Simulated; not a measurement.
Species: Cf V. Configuration: [Rn] 5f7 7p1 (not the ground configuration).

All-electron calculation, scalar-relativistic Kohn-Sham, BLYP, spin-unpolarised, spherical densities, finite nucleus; Fermi nuclear charge, rms radius 5.84 fm (estimated from 0.836 A^(1/3) + 0.57 fm). Program: a radial shooting solver on a logarithmic mesh with Libxc functionals.

Energy parts (hartree):
total: -32910.2037
kinetic: 39783.8588
electron-nucleus: -84108.3934
Hartree: 11943.2314
exchange-correlation: -528.9005

Orbitals (lengths in bohr, moments of r in powers of bohr; r(max) is where P^2 peaks):
orbital  occ.  eigenvalue (hartree)    r(max)
1s          2             -4981.510  0.007212
2s          2             -956.5032   0.04370
2p          6             -776.4468   0.03806
3s          2             -247.9185    0.1242
3p          6             -198.6554    0.1286
3d         10             -159.9205    0.1055
4s          2             -66.98418    0.2757
4p          6             -50.92847    0.2978
4d         10             -36.18331    0.3003
4f         14             -21.08458    0.2576
5s          2             -16.88141    0.5632
5p          6             -11.74936    0.6288
5d         10              -6.72842    0.7015
6s          2              -3.94052     1.166
6p          6              -2.62994     1.384
5f          7              -2.10072    0.8487
6d          0              -1.43880     1.811
7s          0              -1.34225     2.546
7p          1              -1.01129     3.116
6f          0              -0.66876     3.238

The highest occupied level is 7p at -27.519 eV. The configuration is held as typed, so some empty levels lie below it. The electron density at the nucleus is 1.15e+07 e/bohr^3 (large components only). Summed over all electrons, <r^2> = 54.49 bohr^2, which gives a Langevin (diamagnetic) susceptibility term of -43.2 x 10^-6 cm^3/mol. The density falls to 0.001 e/bohr^3 at r = 4.25 bohr.

Time and hardware: the run behind this needed 0.18 s (wall time) on one thread (processor not recorded).
